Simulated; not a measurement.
The numbers below are computed, except where a source is named.
Pa55+, configuration [Kr] (the NIST ground configuration). Level of theory: scalar-relativistic Kohn-Sham, r2SCAN, spin-polarised, spherical densities, finite nucleus; meta-GGA in the generalised Kohn-Sham scheme; Fermi nuclear charge, rms radius 5.6995 fm (a radial shooting solver on a logarithmic mesh with Libxc functionals).

Unscreened Slater integrals over Kohn-Sham orbitals (eV). They are taken over the spin-up orbitals.

F0(4p,4p): 78.825
F2(4p,4p): 40.855
F0(4p,4s): 80.398
G1(4p,4s): 53.848
F0(4p,3d): 99.604
F2(4p,3d): 29.251
G1(4p,3d): 9.4169
G3(4p,3d): 9.6011
F0(4p,3p): 97.972
F2(4p,3p): 31.167
G0(4p,3p): 8.5355
G2(4p,3p): 10.210
F0(4s,4s): 82.157
F0(4s,3d): 102.54
G2(4s,3d): 10.066
F0(4s,3p): 100.81
G1(4s,3p): 10.411
F0(3d,3d): 179.68
F2(3d,3d): 92.186
F4(3d,3d): 59.467
F0(3d,3p): 168.28
F2(3d,3p): 80.928
G1(3d,3p): 88.022
G3(3d,3p): 58.393
F0(3p,3p): 161.79
F2(3p,3p): 80.655

Time and hardware: the calculation behind this took 0.14 s on one thread (processor not recorded).
